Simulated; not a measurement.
Gas-phase electronic energies from the program, PBE0-D4/def2-TZVP geometries. CBS: MP2 limit from def2 TZ/QZ plus the TZ coupled-cluster correction, frozen cores. This one scheme is used for every species. DFT in def2-TZVPP. B3LYP here is the variant with VWN-RPA as its local correlation; programs differ in this. Scalar relativity is left out up to krypton. One conformer a species, not always the lowest.

`FC[SiH2][ZnH]` + `C[SiH2]O` → `C[SiH2][O][ZnH]` + `FC[SiH3]`  (cleavage of the Zn–Si bond)

**Question.** Is it downhill or uphill in electronic energy at CCSD(T)/CBS, and by how much? (An estimate is asked.)

**Answer.** Computed: Downhill: ΔE = -58.1 kJ/mol.

**Question.** What do these levels give: PBE-D4, B97M-V, r2SCANh-D4, PBE, r2SCAN, B3LYP, HF/def2-SVP, MP2/def2-SVP, HF/def2-TZVPP, SCS-MP2/def2-TZVPP, HF/CBS(def2), CCSD/CBS(def2)? (An estimate is asked.)

**Answer.** The calculation gave: PBE-D4 -36.9, B97M-V -51.7, r2SCANh-D4 -51.9, PBE -36.8, r2SCAN -52.6, B3LYP -52.6, HF/def2-SVP -72.9, MP2/def2-SVP -75.6, HF/def2-TZVPP -68.2, SCS-MP2/def2-TZVPP -68.8, HF/CBS(def2) -73.4, CCSD/CBS(def2) -59.3 kJ/mol.

**Question.** What do rigid-rotor, harmonic-oscillator terms from PBE0-D4/def2-TZVP frequencies (298.15 K, 1 bar) make of the CCSD(T)/CBS value? (An estimate is asked.)

**Answer.** The calculation gave: ΔZPE = -4.5 kJ/mol, ΔH = -63.1 kJ/mol, ΔS = 4 J/(mol·K), ΔG = -64.3 kJ/mol. Modes under 50 cm⁻¹ make the entropy rough.

Largest T1 diagnostic among the species: 0.015.

At CCSD(T), def2-SVP lies −11.4 kJ/mol from the extrapolated value and def2-TZVPP −1.3 kJ/mol. Leaving LDA and LC-ωPBE aside and taking each functional with its dispersion term where it has one, the values, not all of them listed here, spread over 23.0 kJ/mol, from B2PLYP to PBE-D4. LDA lies −3.1 kJ/mol from PBE without D4. From BLYP to BHLYP (50 % exact exchange), in def2-TZVPP and without D4, ΔE moves by −7.0 kJ/mol.

Wall-clock times of runs on species here (8 to 10 atoms): PBE0-D4/def2-TZVPP single point (4 runs), 1.7 to 4.6 s each on 2 to 4 threads; CCSD(T)/def2-SVP single point (2 runs), 1.2 to 4.7 s each on 2 threads; B97M-V/def2-TZVPP single point (4 runs), 7 to 19 s each on 2 to 4 threads; PBE0-D4/def2-TZVP vibrational analysis (4 runs), 55 s to 2.3 min each on 2 to 4 threads, plus one NVIDIA H100 GPU for one of the runs. They ran on AMD EPYC 7R13 or Arm Neoverse V2 (where recorded). Some hosts and some GPUs were shared, so the times are rough. The program was a development build.
